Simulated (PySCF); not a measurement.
# Electron correlation in Th⁷⁷⁺ (thorium, charge +77)

[Ne] 3s2 3p1, 2P determinant. Computed with PySCF 2.14 in an uncontracted even-tempered set (16 s from 26 bohr⁻², ratio 2.5; 10 p from 34 bohr⁻², ratio 2.5; 4 d from 130 bohr⁻², ratio 2.7; 4 f from 190 bohr⁻², ratio 2.7), with the non-relativistic Hamiltonian (point nucleus). Frozen: 1s2; 11 electrons correlated; the 17 highest virtual orbitals of each spin left out.

| level | correlation energy (mhartree) |
| --- | --- |
| CCSD | -615.34 |
| (T) | -1.60 |
| CCSD(T) | -616.94 |

Diagnostics: T1 = 0.00060, D1 = 0.0025, largest double amplitude 0.084.

A non-relativistic calculation at this Z misses sizeable relativistic shifts. Spin-orbit coupling, absent here, splits the open shell strongly.

Cost of the coupled-cluster step: roughly 50 core-seconds, for 11 correlated electrons.

At this charge a non-relativistic calculation is a model, useful for the Z dependence of the correlation energy.
